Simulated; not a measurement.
The numbers below are computed, except where a source is named.
Species: Am+. Configuration: [Rn] 5f7 7s1 (the NIST ground configuration). Code: a radial shooting solver on a logarithmic mesh with Libxc functionals. Model: Dirac Kohn-Sham, PBE, spin-unpolarised, spherical densities, point nucleus; open shells are shared between the two j in proportion to 2j + 1.

Unscreened Slater integrals over Kohn-Sham orbitals (eV). Large and small components are both included.

\begin{tabular}{lr}
integral & value \\ \hline
F0(5f7/2,5f7/2) & 18.288 \\
F2(5f7/2,5f7/2) & 8.8019 \\
F4(5f7/2,5f7/2) & 5.6589 \\
F6(5f7/2,5f7/2) & 4.1241 \\
F0(5f7/2,7s1/2) & 8.2572 \\
G3(5f7/2,7s1/2) & 0.60721 \\
F0(5f7/2,5f5/2) & 18.624 \\
F2(5f7/2,5f5/2) & 8.9863 \\
F4(5f7/2,5f5/2) & 5.7846 \\
G2(5f7/2,5f5/2) & 8.9747 \\
G4(5f7/2,5f5/2) & 5.7788 \\
G6(5f7/2,5f5/2) & 4.2143 \\
F0(5f7/2,6p3/2) & 14.976 \\
F2(5f7/2,6p3/2) & 6.6349 \\
G2(5f7/2,6p3/2) & 4.6118 \\
G4(5f7/2,6p3/2) & 3.3345 \\
F0(7s1/2,7s1/2) & 6.5870 \\
F0(7s1/2,5f5/2) & 8.2896 \\
G3(7s1/2,5f5/2) & 0.55510 \\
F0(7s1/2,6p3/2) & 8.0256 \\
G1(7s1/2,6p3/2) & 0.99527 \\
F0(5f5/2,5f5/2) & 18.976 \\
F2(5f5/2,5f5/2) & 9.1879 \\
F4(5f5/2,5f5/2) & 5.9237 \\
F0(5f5/2,6p3/2) & 15.151 \\
F2(5f5/2,6p3/2) & 6.6129 \\
G2(5f5/2,6p3/2) & 4.4573 \\
G4(5f5/2,6p3/2) & 3.2453 \\
F0(6p3/2,6p3/2) & 13.491 \\
F2(6p3/2,6p3/2) & 7.3459 \\
\end{tabular}

Time and hardware: the calculation behind this took 0.29 s (wall time) on one thread (processor not recorded).
